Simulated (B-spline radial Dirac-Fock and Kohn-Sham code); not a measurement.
**K-line shifts caused by a second vacancy in At¹⁴⁺**

System: the At¹⁴⁺ ion, [Xe] 4f14 5d3.

Method: Dirac-Fock (average of configuration) total-energy differences with a finite nucleus, the Breit interaction including its frequency dependence, and self-energy and vacuum-polarisation corrections. Computed with a radial B-spline solver. Each two-hole energy is an average over J within one jj subconfiguration, not an observable level; in light atoms, where LS coupling holds, the j-resolved values are not observed lines, and for a K spectator the Kα1 hypersatellite is nearly forbidden. Electron correlation is not included.

Lines without a spectator: Kα2 (K-L2) 78942.7 eV, Kα1 (K-L3) 81513.0 eV, Kβ3 (K-M2) 91723.0 eV, Kβ1 (K-M3) 92308.6 eV. Shifts in eV with one spectator hole (a dash: not computed, or left out as unreliable):

| spectator hole | Kα2 | Kα1 | Kβ3 | Kβ1 |
| --- | --- | --- | --- | --- |
| K (1s) | +1222.0 | +1348.7 | +1592.6 | +1622.8 |
| L2 (2p1/2) | +165.6 | +232.9 | – | +418.2 |
| L3 (2p3/2) | +106.2 | +123.8 | +282.9 | – |
| M2 (3p1/2) | – | +39.0 | +69.7 | +83.2 |
| M3 (3p3/2) | +17.39 | – | +53.0 | +54.9 |
| M4 (3d3/2) | +5.47 | +2.47 | – | – |
| M5 (3d5/2) | -0.65 | +4.43 | – | – |
